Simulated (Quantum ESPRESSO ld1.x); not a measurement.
Q: These are the eigenvalues of the occupied orbitals of an atom or ion with whole-number occupations (hartree). All-electron calculation, non-relativistic Kohn-Sham, LDA (Slater exchange, VWN5 correlation), spin-unpolarised, spherical densities, point nucleus. Program: ld1.x of Quantum ESPRESSO 7.5.

orbital  eigenvalue
1s       -3299.9371
2s        -578.2983
2p        -559.0207
3s        -154.1666
3p        -144.8367
3d        -127.3830
4s         -48.6627
4p         -44.4480
4d         -36.6129
4f         -25.8415
5s         -20.9112
5p         -19.2159

Which element is it, and in what charge state? The configuration may be excited.

A: Z = 87, francium, charge +20: Fr20+ in [Kr] 4d10 4f14 5s2 5p5. The list shows which subshells hold electrons but not how many an open one holds; the 1s level, -3299.9 hartree, gives Z - s = 81.2 by -(Z - s)^2/2, which with screening narrows Z to a few neighbours, and the depths of the outer levels then fix element, charge and occupations together.

The calculation behind this needed 1.2 s (wall time) on one thread (processor not recorded).
